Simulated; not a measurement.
The numbers below are computed, except where a source is named.
The thallium ion Tl2+, configuration [Xe] 4f14 5d10 6s1. Code: a radial shooting solver on a logarithmic mesh with Libxc functionals. Model: scalar-relativistic Kohn-Sham, PBE, spin-polarised, spherical densities, finite nucleus; open shells are filled with parallel spins first (spin-orbit coupling, left out, can overturn this in heavy ions); Fermi nuclear charge, rms radius 5.4759 fm.

Unscreened Slater integrals over Kohn-Sham orbitals (eV). They are taken over the spin-up orbitals. Empty in this configuration: 6p.

| integral | value |
|---|---|
| F0(6s,6s) | 10.794 |
| F0(6s,5d) | 12.703 |
| G2(6s,5d) | 2.9033 |
| F0(6s,5p) | 13.319 |
| G1(6s,5p) | 1.0197 |
| F0(6s,4f) | 14.149 |
| G3(6s,4f) | 0.39406 |
| F0(6s,6p) | 9.3651 |
| G1(6s,6p) | 5.7709 |
| F0(5d,5d) | 18.010 |
| F2(5d,5d) | 9.3463 |
| F4(5d,5d) | 6.2028 |
| F0(5d,5p) | 20.418 |
| F2(5d,5p) | 10.162 |
| G1(5d,5p) | 12.287 |
| G3(5d,5p) | 7.6190 |
| F0(5d,4f) | 23.355 |
| F2(5d,4f) | 5.4762 |
| F4(5d,4f) | 2.5434 |
| G1(5d,4f) | 1.6732 |
| G3(5d,4f) | 1.6301 |
| G5(5d,4f) | 1.3202 |
| F0(5d,6p) | 10.371 |
| F2(5d,6p) | 3.3395 |
| G1(5d,6p) | 1.4490 |
| G3(5d,6p) | 1.1898 |
| F0(5p,5p) | 24.280 |
| F2(5p,5p) | 13.086 |
| F0(5p,4f) | 29.986 |
| F2(5p,4f) | 9.2411 |
| G2(5p,4f) | 3.3204 |
| G4(5p,4f) | 2.8654 |
| F0(5p,6p) | 10.703 |
| F2(5p,6p) | 2.4278 |
| G0(5p,6p) | 0.41832 |
| G2(5p,6p) | 0.56311 |
| F0(4f,4f) | 53.122 |
| F2(4f,4f) | 26.611 |
| F4(4f,4f) | 16.998 |
| F6(4f,4f) | 12.319 |
| F0(4f,6p) | 11.187 |
| F2(4f,6p) | 1.0766 |
| G2(4f,6p) | 0.24275 |
| G4(4f,6p) | 0.22724 |
| F0(6p,6p) | 8.4661 |
| F2(6p,6p) | 4.6251 |

Timing: the calculation behind this took 6.6 s on one thread (processor not recorded).
